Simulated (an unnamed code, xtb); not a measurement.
Molecule: Be₂F₂ (charge 0, singlet). SMILES: [F][Be][Be][F]

Atoms: F1, Be2, Be3, F4. Bonds: F1-Be2, Be2-Be3, Be3-F4.

Optimised bond lengths (Å) and angles (degrees) at several levels: GFN-FF with xtb; GFN1-xTB with xtb; HF/def2-TZVP with the unnamed code; SVWN5/def2-TZVP with the unnamed code; PBE/def2-TZVP with the unnamed code; B3LYP-D3(BJ)/def2-TZVP with the unnamed code; PBE0/def2-TZVP with the unnamed code.

```
coordinate  GFN-FF  GFN1-xTB  HF/def2-TZVP  SVWN5/def2-TZVP  PBE/def2-TZVP  B3LYP-D3(BJ)/def2-TZVP  PBE0/def2-TZVP
----------  ------  --------  ------------  ---------------  -------------  ----------------------  --------------
F1-Be2       1.469     1.376             …            1.368          1.382                   1.373           1.371
Be2-Be3      2.149     1.950             …            2.039          2.051                   2.042           2.053
Be3-F4       1.469     1.376             …            1.368          1.382                   1.373           1.371
F1-Be2-Be3   180.0     180.0             …            180.0          180.0                   180.0           180.0
Be2-Be3-F4   180.0     180.0             …            180.0          180.0                   180.0           180.0
```

Q: What belongs in the gaps?

A: 
- F1-Be2, HF/def2-TZVP: 1.362
- Be2-Be3, HF/def2-TZVP: 2.083
- Be3-F4, HF/def2-TZVP: 1.362
- F1-Be2-Be3, HF/def2-TZVP: 180.0
- Be2-Be3-F4, HF/def2-TZVP: 180.0
